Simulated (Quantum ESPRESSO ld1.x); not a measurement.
The run below uses ld1.x (Quantum ESPRESSO 7.5).

```
 &input
    atom='In',
    iswitch=1,
    rel=1,
    lsd=1,
    dft='PZ',
    config='[Ar] 3d5 4s0 4p0',
    prefix='ld1',
    max_out_wfc=37,
    file_charge='ld1.rho',
 /
```

Command: `OMP_NUM_THREADS=1 ld1.x < ld1.in > ld1.out`

Standard output:

```
     Program LD1 v.7.5 starts

     --------------------------- All-electron run ----------------------------

     scalar relativistic calculation

     atomic number is 49.00
     dft =PZ   lsd =1 sic =0 latt =0  beta=0.20 tr2=1.0E-14
     Exchange-correlation= PZ
                           (   1   1   0   0   0   0   0)
     mesh =2063 r(mesh) =  99.90100 a.u. xmin = -8.00 dx = 0.00800
     1 Ry =  13.60569312 eV, c = 137.03599908

     n l     nl                  e(Ry)          e(Ha)          e(eV)
     1 0     1S 1( 1.00)     -2115.8918     -1057.9459    -28788.1748
     2 0     2S 1( 1.00)      -382.5924      -191.2962     -5205.4352
     2 1     2P 1( 3.00)      -351.7987      -175.8994     -4786.4654
     3 0     3S 1( 1.00)      -125.8854       -62.9427     -1712.7575
     3 1     3P 1( 3.00)      -115.9007       -57.9503     -1576.9093
     3 2     3D 1( 5.00)      -101.6748       -50.8374     -1383.3561
     4 0     4S 1( 0.00)       -60.4588       -30.2294      -822.5842
     4 1     4P 1( 0.00)       -56.5912       -28.2956      -769.9624
     1 0     1S 2( 1.00)     -2115.8640     -1057.9320    -28787.7960
     2 0     2S 2( 1.00)      -381.5537      -190.7769     -5191.3027
     2 1     2P 2( 3.00)      -350.9916      -175.4958     -4775.4838
     3 0     3S 2( 1.00)      -124.7307       -62.3653     -1697.0471
     3 1     3P 2( 3.00)      -114.7195       -57.3598     -1560.8384
     3 2     3D 2( 0.00)      -100.2634       -50.1317     -1364.1537
     4 0     4S 2( 0.00)       -60.0834       -30.0417      -817.4770
     4 1     4P 2( 0.00)       -56.2197       -28.1099      -764.9082

     final scf error:  2.2E-15 reached in  21 iterations

     Etot =  -10935.447212 Ry,   -5467.723606 Ha, -148784.338925 eV
     Total magnetization:    5.00 Bohr mag.

     Ekin =   11428.985912 Ry,    5714.492956 Ha,  155499.275029 eV
     Encl =  -24584.887033 Ry,  -12292.443516 Ha, -334494.428432 eV
     Eh   =    2458.308986 Ry,    1229.154493 Ha,   33446.997659 eV
     Exc  =    -237.855077 Ry,    -118.927538 Ha,   -3236.183181 eV

     normalization and overlap integrals

     s(1S/1S) =  1.000000  <r> =   0.0297  <r2> =    0.0012  r(max) =   0.0193
     s(1S/2S) = -0.012669
     s(1S/3S) = -0.005625
     s(1S/4S) = -0.003191
     s(2S/2S) =  1.000000  <r> =   0.1281  <r2> =    0.0193  r(max) =   0.1086
     s(2S/3S) = -0.003448
     s(2S/4S) = -0.001863
     s(2P/2P) =  1.000000  <r> =   0.1117  <r2> =    0.0152  r(max) =   0.0868
     s(2P/3P) = -0.002841
     s(2P/4P) = -0.001497
     s(3S/3S) =  1.000000  <r> =   0.3299  <r2> =    0.1239  r(max) =   0.3049
     s(3S/4S) = -0.001324
     s(3P/3P) =  1.000000  <r> =   0.3236  <r2> =    0.1209  r(max) =   0.2953
     s(3P/4P) = -0.001185
     s(3D/3D) =  1.000000  <r> =   0.2921  <r2> =    0.0995  r(max) =   0.2418
     s(4S/4S) =  1.000000  <r> =   0.6572  <r2> =    0.4850  r(max) =   0.6467
     s(4P/4P) =  1.000000  <r> =   0.6658  <r2> =    0.5011  r(max) =   0.6572
     s(1S/1S) =  1.000000  <r> =   0.0297  <r2> =    0.0012  r(max) =   0.0193
     s(1S/2S) = -0.012690
     s(1S/3S) = -0.005591
     s(1S/4S) = -0.003170
     s(2S/2S) =  1.000000  <r> =   0.1279  <r2> =    0.0193  r(max) =   0.1086
     s(2S/3S) = -0.003436
     s(2S/4S) = -0.001857
     s(2P/2P) =  1.000000  <r> =   0.1115  <r2> =    0.0152  r(max) =   0.0868
     s(2P/3P) = -0.002828
     s(2P/4P) = -0.001492
     s(3S/3S) =  1.000000  <r> =   0.3310  <r2> =    0.1248  r(max) =   0.3049
     s(3S/4S) = -0.001309
     s(3P/3P) =  1.000000  <r> =   0.3250  <r2> =    0.1220  r(max) =   0.2977
     s(3P/4P) = -0.001171
     s(3D/3D) =  1.000000  <r> =   0.2938  <r2> =    0.1008  r(max) =   0.2418
     s(4S/4S) =  1.000000  <r> =   0.6604  <r2> =    0.4898  r(max) =   0.6519
     s(4P/4P) =  1.000000  <r> =   0.6695  <r2> =    0.5067  r(max) =   0.6624

     ------------------------ End of All-electron run ------------------------
```

Run on one thread of a shared host, so times are rough (Intel(R) Xeon(R) Processor @ 2.60GHz): 0.69 s of CPU time, 0.75 s wall, 21 iterations on 2063 mesh points.
